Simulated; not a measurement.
The same group exchange along the group B, Al, Ga.

Gas-phase electronic energies from the program, PBE0-D4/def2-TZVP geometries. CCSD(T)/CBS is the MP2 limit (def2-TZVPP, def2-QZVPP) plus CCSD(T) − MP2 in def2-TZVPP, frozen cores. Functionals use def2-TZVPP. For Ga outer-core shells are correlated without core-valence functions, which leaves a few kJ/mol of doubt a bond. Scalar relativity is left out up to krypton. One conformer a species, not always the lowest.

```json
{"reaction": "`CBC` + `O=Cc1cccs1` → `CBC=O` + `Cc1cccs1`", "CCSD(T)/CBS(def2) (eV)": "?"}
{"reaction": "`[CH3][AlH][CH3]` + `O=Cc1cccs1` → `[CH3][AlH][CH]=O` + `Cc1cccs1`", "CCSD(T)/CBS(def2) (eV)": "0.66"}
{"reaction": "`[CH3][GaH][CH3]` + `O=Cc1cccs1` → `[CH3][GaH][CH]=O` + `Cc1cccs1`", "CCSD(T)/CBS(def2) (eV)": "0.62"}
```

(1) Fill in the missing values. (Best estimate.)

Largest T1 diagnostic: 0.016, for `CBC=O`.

## Answers

(1) Computed: `CBC` + `O=Cc1cccs1` → `CBC=O` + `Cc1cccs1`: +0.57 eV.

Wall-clock times of runs on species here: PBE0-D4/def2-TZVP vibrational analysis (8 runs), 84 s to 5.1 min each. They ran on 2 to 4 threads of various AMD EPYC, Arm Neoverse and Intel Xeon processors (where recorded). Some shared hosts; development build.
